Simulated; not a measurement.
Species: C₅H₁₀O (charge 0, singlet). SMILES: C(=O)CCCC

Atoms: C1, C2, C3, C4, C5, O6, H7, H8, H9, H10, H11, H12, H13, H14, H15, H16. Bonds: C1-C2, C1-H7, C1-H8, C1-H9, C2-C3, C2-H10, C2-H11, C3-C4, C3-H12, C3-H13, C4-C5, C4-H14, C4-H15, C5-O6, C5-H16.

Optimised bond lengths (Å) and angles (degrees) at several levels: HF/def2-TZVP with the program; SVWN5/def2-TZVP with the program; r2SCAN/def2-TZVP with the program; PBE0/def2-TZVP with the program; wB97X-V/def2-TZVP with the program.

```json
[
 {"coordinate": "C1-C2", "HF/def2-TZVP": "[?]", "SVWN5/def2-TZVP": "1.507", "r2SCAN/def2-TZVP": "1.523", "PBE0/def2-TZVP": "1.519", "wB97X-V/def2-TZVP": "1.526"},
 {"coordinate": "C1-H7", "HF/def2-TZVP": "[?]", "SVWN5/def2-TZVP": "1.103", "r2SCAN/def2-TZVP": "1.094", "PBE0/def2-TZVP": "1.093", "wB97X-V/def2-TZVP": "1.095"},
 {"coordinate": "C1-H8", "HF/def2-TZVP": "[?]", "SVWN5/def2-TZVP": "1.101", "r2SCAN/def2-TZVP": "1.092", "PBE0/def2-TZVP": "1.092", "wB97X-V/def2-TZVP": "1.094"},
 {"coordinate": "C2-C3", "HF/def2-TZVP": "[?]", "SVWN5/def2-TZVP": "1.508", "r2SCAN/def2-TZVP": "1.525", "PBE0/def2-TZVP": "1.521", "wB97X-V/def2-TZVP": "1.527"},
 {"coordinate": "C2-H10", "HF/def2-TZVP": "[?]", "SVWN5/def2-TZVP": "1.107", "r2SCAN/def2-TZVP": "1.097", "PBE0/def2-TZVP": "1.097", "wB97X-V/def2-TZVP": "1.098"},
 {"coordinate": "C3-C4", "HF/def2-TZVP": "1.522", "SVWN5/def2-TZVP": "1.502", "r2SCAN/def2-TZVP": "1.519", "PBE0/def2-TZVP": "1.515", "wB97X-V/def2-TZVP": "1.522"},
 {"coordinate": "C3-H12", "HF/def2-TZVP": "[?]", "SVWN5/def2-TZVP": "1.106", "r2SCAN/def2-TZVP": "1.095", "PBE0/def2-TZVP": "1.095", "wB97X-V/def2-TZVP": "1.096"},
 {"coordinate": "C4-C5", "HF/def2-TZVP": "[?]", "SVWN5/def2-TZVP": "1.484", "r2SCAN/def2-TZVP": "1.501", "PBE0/def2-TZVP": "1.498", "wB97X-V/def2-TZVP": "1.506"},
 {"coordinate": "C2-C1-H7", "HF/def2-TZVP": "111.1", "SVWN5/def2-TZVP": "111.0", "r2SCAN/def2-TZVP": "111.0", "PBE0/def2-TZVP": "111.1", "wB97X-V/def2-TZVP": "110.9"},
 {"coordinate": "C2-C1-H8", "HF/def2-TZVP": "[?]", "SVWN5/def2-TZVP": "112.2", "r2SCAN/def2-TZVP": "111.6", "PBE0/def2-TZVP": "111.5", "wB97X-V/def2-TZVP": "111.5"}
]
```

Q: Some entries are withheld; supply them.

A: 
- C1-C2, HF/def2-TZVP: 1.525
- C1-H7, HF/def2-TZVP: 1.085
- C1-H8, HF/def2-TZVP: 1.084
- C2-C3, HF/def2-TZVP: 1.526
- C2-H10, HF/def2-TZVP: 1.088
- C3-H12, HF/def2-TZVP: 1.085
- C4-C5, HF/def2-TZVP: 1.504
- C2-C1-H8, HF/def2-TZVP: 111.2
